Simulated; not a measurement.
The neptunium ion Np4+, 89 electrons, occupied as [Hg] 5f4 6p5 (not the ground configuration). All-electron calculation, scalar-relativistic Kohn-Sham, SCAN, spin-polarised, spherical densities, finite nucleus; open shells are filled with parallel spins first (spin-orbit coupling, left out, can overturn this in heavy ions); meta-GGA in the generalised Kohn-Sham scheme; Fermi nuclear charge, rms radius 5.7436 fm. Program: a radial shooting solver on a logarithmic mesh with Libxc functionals. Some entries of the table are withheld. Estimate them.

| orbital | occ. | eigenvalue (eV) | r(max) (bohr) | <1/r> (bohr^-1) |
|---|---|---|---|---|
| 1s up | 1 | -119190.0 | 0.007970 | 125.0 |
| 1s down | 1 | -119190.0 | 0.007970 | 125.0 |
| 2s up | 1 | -22446.85 | 0.04748 | 29.50 |
| 2s down | 1 | -22446.80 | 0.04748 | 29.50 |
| 2p up | 3 | -18592.13 | 0.04070 | 24.49 |
| 2p down | 3 | -18592.07 | 0.04070 | 24.49 |
| 3s up | 1 | -5732.560 | 0.1344 | 10.87 |
| 3s down | 1 | -5732.147 | 0.1344 | 10.87 |
| 3p up | 3 | -4660.846 | 0.1374 | 9.464 |
| 3p down | 3 | -4660.380 | 0.1374 | 9.464 |
| 3d up | 5 | -3741.252 | 0.1126 | 8.760 |
| 3d down | 5 | -3740.834 | 0.1126 | 8.761 |
| 4s up | 1 | -1506.948 | 0.2994 | 4.741 |
| 4s down | 1 | -1506.584 | 0.2994 | 4.741 |
| 4p up | 3 | -1155.654 | 0.3201 | 4.168 |
| 4p down | 3 | -1155.315 | 0.3202 | 4.167 |
| 4d up | 5 | -805.0222 | 0.3232 | 3.762 |
| 4d down | 5 | -804.6029 | 0.3233 | 3.763 |
| 4f up | 7 | -436.7249 | 0.2808 | 3.417 |
| 4f down | 7 | -436.0849 | 0.2808 | 3.418 |
| 5s up | 1 | -366.4816 | 0.6211 | 2.138 |
| 5s down | 1 | -365.3475 | 0.6210 | 2.139 |
| 5p up | 3 | -257.7081 | 0.6908 | 1.847 |
| 5p down | 3 | -256.2175 | 0.6896 | 1.850 |
| 5d up | 5 | -143.3049 | 0.7778 | 1.537 |
| 5d down | 5 | -141.0302 | 0.7755 | 1.542 |
| 6s up | 1 | -86.9321 | 1.315 | (1) |
| 6s down | 1 | -84.5573 | 1.313 | (2) |
| 6p up | 3 | -60.0500 | 1.553 | 0.7549 |
| 6p down | 2 | -57.5643 | 1.570 | 0.7503 |
| 5f up | 4 | -40.9474 | 1.019 | 1.009 |

Answer. 
(1) 6s up <1/r> (bohr^-1): 0.9241
(2) 6s down <1/r> (bohr^-1): 0.9192

Run time: the calculation behind this took 0.3 s (wall time) on one thread (processor not recorded).
